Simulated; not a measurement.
Q: The mean radii <r> (bohr) of the occupied orbitals of an atom or ion are listed with their occupations. Calculated with a radial shooting solver on a logarithmic mesh with Libxc functionals: Dirac Kohn-Sham, OLYP, spin-unpolarised, spherical densities, finite nucleus; Fermi nuclear charge, rms radius of each element as measured or else 0.836 A^(1/3) + 0.57 fm.

orbital  occ.      <r>
1s1/2       2  0.01261
2s1/2       2  0.05203
2p1/2       2  0.04177
2p3/2       4  0.05270
3s1/2       2   0.1358
3p1/2       2   0.1271
3p3/2       4   0.1466
3d3/2       4   0.1260
3d5/2       6   0.1317
4s1/2       2   0.2936
4p1/2       2   0.2908
4p3/2       4   0.3287
4d3/2       4   0.3232
4d5/2       6   0.3342
4f5/2       6   0.3186
4f7/2       8   0.3239
5s1/2       2   0.6017
5p1/2       2   0.6215
5p3/2       4   0.7019
5d3/2       4   0.7737
5d5/2       6   0.8018
6s1/2       2    1.332
6p1/2       2    1.488
6p3/2       4    1.754
5f5/2       6    1.212
5f7/2       3    1.261
7s1/2       1    3.709

Name the element and its charge. Open shells, if any, fill j = l - 1/2 first.

A: Z = 97, berkelium, charge +1: Bk+ in [Rn] 5f9 7s1. The 1s radius gives Z: for a bare nucleus <r> = (2 gamma + 1)/(2Z) with gamma = sqrt(1 - (Z/c)^2), 0.01244 bohr for Z = 97, and screening makes it slightly larger (0.01261 here). The occupations add up to 96, and the charge is Z minus that.

Time and hardware: the calculation behind this took 0.23 s on one thread (processor not recorded).
